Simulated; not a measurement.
Reaction (formal exchange of groups at the Se–C bond): `CSC#C[SeH]` + `[SiH3][SeH]` → `[SeH][SiH2][SeH]` + `C#CSC`

Calculated with an electronic-structure code (gas phase, PBE0-D4/def2-TZVP geometries, no zero-point term in ΔE). CCSD(T)/CBS adds triple-zeta CCSD(T) − MP2 to the extrapolated MP2 energy (def2 sets, frozen cores). Functionals use def2-TZVPP. For Se outer-core shells are correlated without core-valence functions, which leaves a few kJ/mol of doubt a bond. Scalar relativity is left out up to krypton. One conformer a species, not always the lowest.

`CSC#C[SeH]`:

```xyz
9

C     1.462    1.184   -0.624
S     0.134    0.399   -1.570
C    -0.607   -0.531   -0.411
C    -1.209   -1.218    0.391
Se   -1.965   -2.396    1.535
H     2.135    0.431   -0.218
H     1.048    1.798    0.173
H     2.002    1.815   -1.331
H    -3.000   -1.481    2.054
```

`[SiH3][SeH]`:

```xyz
6

Si   -0.198    0.183   -0.509
Se    0.872    0.338    1.497
H     0.443   -0.825   -1.390
H    -0.075    1.532   -1.111
H    -1.629   -0.167   -0.334
H     0.587   -1.061    1.846
```

`[SeH][SiH2][SeH]`:

Cartesian coordinates in Å:
```
Se 1.307 1.387 0.572
Si 0.364 -0.522 -0.225
Se -1.910 -0.524 -0.199
H 0.569 2.237 -0.372
H 0.695 -0.768 -1.649
H 0.944 -1.581 0.635
H -1.969 -0.229 1.238
```

`C#CSC`:

Cartesian coordinates in Å:
```
C 1.230 1.596 -1.056
C 0.244 0.932 -0.853
S -1.158 0.046 -0.627
C -0.661 -1.024 0.741
H 2.100 2.181 -1.233
H 0.178 -1.652 0.448
H -0.406 -0.429 1.617
H -1.527 -1.649 0.963
```

```tsv
level	ΔE (eV)
B2PLYP	-0.95
BHLYP	-0.98
CAM-B3LYP	-0.94
CCSD/CBS(def2)	-1.08
```

(1) What does CCSD(T)/CBS give? (Estimate.)

Largest T1 diagnostic among the species: 0.012.

Answers

(1) The program gave: -1.07 eV. The listed levels differ from it by 0.12, 0.09, 0.13, -0.01 eV.

From PBE to PBE0 (25 % exact exchange), in def2-TZVPP and without D4, ΔE moves by −0.06 eV. Leaving LDA and LC-ωPBE aside and taking each functional with its dispersion term where it has one, the values, not all of them listed here, spread over 0.12 eV, from ωB97M-V to BLYP-D4.

CCSD(T)/CBS has its own doubt, a few kJ/mol and more with outer-core shells, so smaller differences from it don't rank the levels.

Wall times of runs on species here (6 to 9 atoms): BLYP-D4/def2-TZVPP single point (4 runs), 0.95 to 2.1 s each; PBE0-D4/def2-TZVPP single point (4 runs), 1.4 to 3.3 s each; B97M-V/def2-TZVPP single point (4 runs), 3.2 to 9.5 s each; wB97M-V/def2-TZVPP single point (4 runs), 4.6 to 12 s each; CCSD(T)/def2-TZVPP single point (4 runs), 10 s to 2.9 min each; PBE0-D4/def2-TZVP vibrational analysis (4 runs), 33 s to 2.4 min each. They ran on 2 to 4 threads of Arm Neoverse V1 or Arm Neoverse V2 (where recorded). Some hosts were shared, so the times are rough. The program was a development build.
